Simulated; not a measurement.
The copper ion Cu4+, configuration [Ar] 3d7 (the NIST ground configuration).

Calculated with a radial shooting solver on a logarithmic mesh with Libxc functionals: scalar-relativistic Kohn-Sham, exchange-only LDA, spin-polarised, spherical densities, point nucleus; open shells are filled with parallel spins first.

Energy parts (eV):
part                   energy
total              -44770.556
kinetic             45469.563
electron-nucleus  -106252.333
Hartree             17657.901
exchange            -1645.687

Orbitals (lengths in bohr, moments of r in powers of bohr; <r^-3> diverges for s and p1/2):
orbital	occ.	eigenvalue (eV)	<r^-3>	<1/r>	<r^2>
1s up	1	-8901.335	-	29.11	0.003667
1s down	1	-8901.311	-	29.11	0.003667
2s up	1	-1131.458	-	6.310	0.06562
2s down	1	-1129.086	-	6.318	0.06546
2p up	3	-987.0428	703.5	6.200	0.05249
2p down	3	-985.2237	705.3	6.207	0.05233
3s up	1	-183.0951	-	2.034	0.5643
3s down	1	-178.7753	-	2.025	0.5683
3p up	3	-140.3867	95.53	1.897	0.6183
3p down	3	-136.1513	94.31	1.887	0.6252
3d up	5	-71.1421	9.957	1.601	0.8009
3d down	2	-67.0168	9.722	1.580	0.8348

The highest occupied level is 3d down at -67.017 eV. Summed over all electrons, <r^2> = 10.99 bohr^2, which gives a Langevin (diamagnetic) susceptibility term of -8.7 x 10^-6 cm^3/mol.

Cost: the run behind this needed 0.18 s (wall time) on one thread of Arm Neoverse N1. The host was shared with other jobs, which can slow a run.
